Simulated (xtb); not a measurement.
C2H6ClSi, charge +1, singlet, from a rough starting geometry (a state made from the parent by changing its charge); GFN2-xTB (xtb).

The xtb input:
```
$ xtb mol.xyz --gfn 2 --chrg 1 --opt vtight --json

# file mol.xyz
10

C     -1.55739459    -0.51865551     0.03780464
Si    -0.09772683     0.62792372    -0.18487722
C      1.65885426    -0.01149324     0.05594286
Cl    -0.34971595     2.53795729    -0.36935475
H     -1.97457326    -0.47833305     1.04868447
H     -1.36317849    -1.53906569    -0.17449037
H     -2.39548930    -0.23358715    -0.65619032
H      2.26970458     0.33532320    -0.82663927
H      2.10827205     0.23729072     0.91460003
H      1.64170149    -1.14167863     0.00686578
```

What the program printed (banner, timings and long lists left out):

```
   ID    Z sym.   atoms
    1    6 C      1, 3
    2   14 Si     2
    3   17 Cl     4
    4    1 H      5-10

           -------------------------------------------------
          |                Calculation Setup                |
           -------------------------------------------------

           -------------------------------------------------
          |                 G F N 2 - x T B                 |
           -------------------------------------------------

          ...................................................
          :                      SETUP                      :
          :.................................................:
          :  # basis functions                  34          :
          :  # atomic orbitals                  32          :
          :  # shells                           16          :
          :  # electrons                        24          :
          :  max. iterations                   250          :
          :  Hamiltonian                  GFN2-xTB          :
          :  restarted?                      false          :
          :  GBSA solvation                  false          :
          :  PC potential                    false          :
          :  electronic temp.          300.0000000     K    :
          :  accuracy                    1.0000000          :
          :  -> integral cutoff          0.2500000E+02      :
          :  -> integral neglect         0.1000000E-07      :
          :  -> SCF convergence          0.1000000E-05 Eh   :
          :  -> wf. convergence          0.1000000E-03 e    :
          :  Broyden damping             0.4000000          :
          :  net charge                          1          :
          :  unpaired electrons                  0          :
          ...................................................

 iter      E             dE          RMSdq      gap      omega  full diag
   1    -13.2588930 -0.132589E+02  0.790E+00    4.97       0.0  T
   2    -13.3324952 -0.736022E-01  0.893E+00    3.58       1.0  T
   3    -13.3422355 -0.974030E-02  0.827E+00    3.68       1.0  T
   4    -13.3198847  0.223508E-01  0.305E+00    3.29       1.0  T
   5    -13.3609466 -0.410619E-01  0.112E+00    4.09       1.0  T
   6    -13.3603657  0.580937E-03  0.462E-01    4.21       1.0  T
   7    -13.3612294 -0.863691E-03  0.222E-01    4.15       1.0  T
   8    -13.3613697 -0.140278E-03  0.125E-01    4.09       1.0  T
[...]
 * total energy  :   -13.2217097 Eh     change       -0.1120764E-05 Eh
 * total energy  :   -13.2217104 Eh     change       -0.6906873E-06 Eh
 * total energy  :   -13.2217121 Eh     change       -0.1697230E-05 Eh
 * total energy  :   -13.2217129 Eh     change       -0.8518313E-06 Eh
 * total energy  :   -13.2217075 Eh     change        0.5457745E-05 Eh
 * total energy  :   -13.2217138 Eh     change       -0.6319508E-05 Eh
 * total energy  :   -13.2217142 Eh     change       -0.3725534E-06 Eh
 * total energy  :   -13.2217145 Eh     change       -0.3822769E-06 Eh
 * total energy  :   -13.2217151 Eh     change       -0.5394244E-06 Eh
 * total energy  :   -13.2217141 Eh     change        0.1024202E-05 Eh
 * total energy  :   -13.2217153 Eh     change       -0.1203116E-05 Eh
 * total energy  :   -13.2217153 Eh     change       -0.7473361E-08 Eh
   *** GEOMETRY OPTIMIZATION CONVERGED AFTER 68 ITERATIONS ***
         :: total energy             -13.221715268906 Eh    ::
[...]
     4  17 Cl       0.806     0.029    98.216    15.161
     5   1 H        0.924     0.135     1.498     1.914
     6   1 H        0.924     0.134     1.508     1.920
     7   1 H        0.924     0.136     1.488     1.907
     8   1 H        0.924     0.136     1.488     1.907
     9   1 H        0.924     0.134     1.508     1.920
    10   1 H        0.924     0.135     1.498     1.914

 Mol. C6AA /au·bohr⁶  :       1588.344959
 Mol. C8AA /au·bohr⁸  :      62785.171640
 Mol. α(0) /au        :         69.775062

Wiberg/Mayer (AO) data.
largest (>0.10) Wiberg bond orders for each atom

 ---------------------------------------------------------------------------
     #   Z sym  total        # sym  WBO       # sym  WBO       # sym  WBO
 ---------------------------------------------------------------------------
     1   6 C    3.978 --     2 Si   1.036     5 H    0.938     6 H    0.935
                             7 H    0.934
     2  14 Si   3.753 --     4 Cl   1.439     3 C    1.036     1 C    1.036
     3   6 C    3.978 --     2 Si   1.036    10 H    0.938     9 H    0.935
                             8 H    0.934
     4  17 Cl   1.590 --     2 Si   1.439
     5   1 H    0.982 --     1 C    0.938
     6   1 H    0.982 --     1 C    0.935
     7   1 H    0.981 --     1 C    0.934
     8   1 H    0.981 --     3 C    0.934
     9   1 H    0.982 --     3 C    0.935
    10   1 H    0.982 --     3 C    0.938
 ---------------------------------------------------------------------------

Topologies differ in total number of bonds
Writing topology from bond orders to xtbtopo.mol

molecular dipole:
                 x           y           z       tot (Debye)
 q only:       -0.063       0.330      -0.166
   full:       -0.156       0.974      -0.411       2.717
molecular quadrupole (traceless):
                xx          xy          yy          xz          yz          zz
 q only:        5.176       0.955      -1.493       0.105      -0.923      -3.683
  q+dip:        3.058       0.031       2.662       0.541      -3.717      -5.719
   full:        1.251      -0.124       2.027       0.393      -2.384      -3.278

optimized geometry written to: xtbopt.xyz

           -------------------------------------------------
          | TOTAL ENERGY              -13.221715268906 Eh   |
          | GRADIENT NORM               0.000033172077 Eh/α |
          | HOMO-LUMO GAP               4.202896880962 eV   |
           -------------------------------------------------
```
